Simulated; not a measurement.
Results of a calculation; reference values are marked as such.
All-electron atom: the nobelium ion No+ in [Rn] 5f14 7s1. Level of theory: scalar-relativistic Kohn-Sham, BLYP, spin-unpolarised, spherical densities, point nucleus (a radial shooting solver on a logarithmic mesh with Libxc functionals). Some entries of the table are withheld. Estimate them.

orbital  occ.  eigenvalue (eV)  <r> (bohr)
1s          2        -150493.9     0.01157
2s          2              (1)     0.04856
2p          6        -23262.78     0.04691
3s          2        -7639.166      0.1258
3p          6        -5997.699      0.1329
3d         10        -4814.153      0.1216
4s          2        -2059.757      0.2698
4p          6        -1527.102         (2)
4d         10        -1076.074      0.3057
4f         14              (3)      0.2945
5s          2              (4)      0.5445
5p          6        -309.1645         (5)
5d         10        -153.3004      0.7160
6s          2         -70.9159       1.203
6p          6         -32.4885       1.563
5f         14         -12.6013       1.056
7s          1          -9.8840       3.399

Answer. 
(1) 2s eigenvalue (eV): -29324.38
(2) 4p <r> (bohr): 0.2960
(3) 4f eigenvalue (eV): -625.7858
(4) 5s eigenvalue (eV): -480.8196
(5) 5p <r> (bohr): 0.6211

Timing: the run behind this took 0.21 s (wall time) on one thread (processor not recorded).
